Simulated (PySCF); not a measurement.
Job file and geometry (Å, from GFN2-xTB) of a spin–spin coupling run on SMILES C1CC[Se]1, C3H6Se, B3LYP/pcJ-1 Se:pcSseg-1 indirect spin-spin coupling, non-relativistic, gas phase (PySCF); density fitting, a coarse starting grid and PySCF grid level 2 are the driver's defaults:

```
{"job": {"kind": "j", "xc": "B3LYP", "basis": "pcJ-1"}, "charge": 0, "multiplicity": 1}
C     -0.000838     0.708456    -0.129605
C     -1.146040    -0.245488     0.208546
Se     0.092343    -1.644114     0.884979
C      1.147521    -0.299776    -0.128234
H      0.133271     1.443818     0.663427
H     -0.127419     1.239960    -1.073719
H     -1.673760    -0.619854    -0.667449
H     -1.855601     0.103515     0.955238
H      1.382530    -0.694192    -1.115587
H      2.056876     0.012329     0.379876
```

Task: What does the program print?

Result: 
```
coarse grid: 37704 points
cycle   1  E = -2519.2211523622  dE = -7.099e-01  |g| = 7.357e-01  |ddm| = 2.687e+00
cycle   2  E = -2519.2112109596  dE =  9.941e-03  |g| = 5.476e-01  |ddm| = 5.415e-01
cycle   3  E = -2519.2402914145  dE = -2.908e-02  |g| = 2.169e-01  |ddm| = 4.932e-01
cycle   4  E = -2519.2518017882  dE = -1.151e-02  |g| = 4.633e-02  |ddm| = 2.514e-01
cycle   5  E = -2519.2523908709  dE = -5.891e-04  |g| = 9.016e-03  |ddm| = 4.767e-02
cycle   6  E = -2519.2524089184  dE = -1.805e-05  |g| = 1.480e-03  |ddm| = 7.102e-03
cycle   7  E = -2519.2524094139  dE = -4.955e-07  |g| = 3.042e-04  |ddm| = 1.419e-03
final grid: 78936 points
cycle   8  E = -2519.2523474995  dE = -3.762e-08  |g| = 3.114e-04  |ddm| = 1.298e-03
cycle   9  E = -2519.2523474975  dE =  1.940e-09  |g| = 3.463e-04  |ddm| = 5.754e-04
cycle  10  E = -2519.2523475140  dE = -1.645e-08  |g| = 2.606e-05  |ddm| = 2.765e-04
cycle  11  E = -2519.2523475141  dE = -1.382e-10  |g| = 8.230e-06  |ddm| = 2.862e-05
converged SCF energy = -2519.2523475141

Indirect spin-spin couplings (Hz)
  i      j    bonds     total        FC       PSO       DSO        SD
  0 C    1 C    1     34.299    33.394     0.620     0.285         -
  0 C    3 C    1     34.318    33.415     0.618     0.285         -
  0 C    4 H    1    138.549   136.834     0.714     1.001         -
  0 C    5 H    1    137.456   135.775     0.736     0.945         -
  0 C    6 H    2     -2.171    -2.488     0.348    -0.032         -
  0 C    7 H    2     -2.885    -3.182     0.375    -0.078         -
  0 C    8 H    2     -2.170    -2.487     0.349    -0.032         -
  0 C    9 H    2     -2.893    -3.189     0.374    -0.078         -
  1 C    3 C    2     -7.592    -7.528    -0.149     0.085         -
  1 C    4 H    2     -4.148    -4.460     0.267     0.045         -
  1 C    5 H    2     -2.176    -2.500     0.359    -0.035         -
  1 C    6 H    1    152.243   150.752     0.346     1.145         -
  1 C    7 H    1    154.800   153.404     0.286     1.110         -
  1 C    8 H    3      0.472     0.434     0.146    -0.108         -
  1 C    9 H    3      8.180     8.249     0.363    -0.431         -
  3 C    4 H    2     -4.146    -4.457     0.266     0.045         -
  3 C    5 H    2     -2.164    -2.488     0.360    -0.036         -
  3 C    6 H    3      0.470     0.431     0.147    -0.108         -
  3 C    7 H    3      8.168     8.236     0.363    -0.431         -
  3 C    8 H    1    152.256   150.764     0.346     1.145         -
  3 C    9 H    1    154.823   153.427     0.285     1.110         -
  4 H    5 H    2    -12.307   -12.779     2.552    -2.079         -
  4 H    6 H    3     12.017    11.802     2.552    -2.337         -
  4 H    7 H    3     11.319    10.881    -0.086     0.524         -
  4 H    8 H    3     12.033    11.818     2.554    -2.339         -
  4 H    9 H    3     11.312    10.873    -0.089     0.527         -
  5 H    6 H    3      9.867     9.480     0.050     0.337         -
  5 H    7 H    3      2.130     1.913     1.739    -1.522         -
  5 H    8 H    3      9.869     9.481     0.055     0.332         -
  5 H    9 H    3      2.125     1.908     1.739    -1.522         -
  6 H    7 H    2     -8.343    -9.286     2.784    -1.842         -
  6 H    8 H    4     -0.192    -0.354     0.043     0.119         -
  6 H    9 H    4     -0.920    -0.588     1.948    -2.280         -
  7 H    8 H    4     -0.923    -0.589     1.947    -2.281         -
  7 H    9 H    4      1.335     1.634     1.534    -1.833         -
  8 H    9 H    2     -8.300    -9.243     2.789    -1.846         -
```

Size and cost of the density-fitted run: 182 basis functions, 15 s wall time on 1 thread of an x86-64 server CPU, shared host.
